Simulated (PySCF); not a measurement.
**Ionisation energy of No(80+) by level of theory**

No(80+) [Ar] 3d4 [3d3/2^4, M_J = 0] → No(81+) [Ar] 3d3 [3d3/2^3, M_J = 3/2], as a difference of total energies. All numbers are calculated (PySCF 2.14, the two-component X2C-1e Hamiltonian, in an uncontracted even-tempered set (14 s from 33 bohr⁻², ratio 2.8; 13 p from 43 bohr⁻², ratio 2.8; 8 d from 43 bohr⁻², ratio 2.8; 3 f from 140 bohr⁻², ratio 3)). Correlated levels: [Ne] frozen; the 68 highest virtual spinors dropped. "Screened" scales the spin-orbit matrix elements by Boettger's factors to mimic the two-electron term; Breit and QED terms are absent.

```json
{"method": "GHF (spin-free)", "ionisation energy (eV)": "11030.8"}
{"method": "GMP2 (spin-free)", "ionisation energy (eV)": "11030.9"}
{"method": "GHF (screened spin-orbit)", "ionisation energy (eV)": "11211.9"}
{"method": "GMP2 (screened spin-orbit)", "ionisation energy (eV)": "11212.8"}
```

Breit and QED terms and the two-electron picture change are absent.

The spin-free rows relax to the high-spin LS determinant and lack the spin-orbit shift.

The labels give the starting determinants; with spin-orbit coupling the two ends relaxed to ⟨J²⟩ = 0.00, ⟨L²⟩ = 2.67, ⟨S²⟩ = 2.67 and ⟨J²⟩ = 3.75, ⟨L²⟩ = 7.58, ⟨S²⟩ = 2.24.

For comparison: 11200 ± 150 eV (theoretical estimate listed by NIST; NIST Atomic Spectra Database, ionization energies).
